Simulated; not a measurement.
Question: Valence configurations of Md IV (all share [Rn]). Method: Dirac Kohn-Sham, PBE, spin-unpolarised, spherical densities, finite nucleus; open shells fill j = l - 1/2 first; Fermi nuclear charge, rms radius 5.89 fm (estimated from 0.836 A^(1/3) + 0.57 fm); computed with a radial shooting solver on a logarithmic mesh with Libxc functionals. Order these by energy: 5f10 6d2; 5f10.5 7s0.5 7p1; 5f10 7s2; 5f11 6d1; 5f11 7p1; 5f12; 5f11 7s1; 5f11.5 7s0.5; 5f10 7p2; 5f11.5 6d0.5.

Answer: From the lowest, in eV above it: 5f12 0.000; 5f11.5 7s0.5 5.333; 5f11.5 6d0.5 5.422; 5f11 6d1 11.602; 5f11 7s1 11.889; 5f11 7p1 17.704; 5f10.5 7s0.5 7p1 25.739; 5f10 6d2 26.327; 5f10 7s2 28.867; 5f10 7p2 41.357. NIST lists [Rn] 5f12 as the ground configuration; this level of theory agrees among the configurations tried. The energies are those of spherical spin-averaged densities, not of single terms.

Time and hardware: 10 timed runs behind this took 0.18 to 0.2 s of wall time each (median 0.2 s), on one thread (processor not recorded).
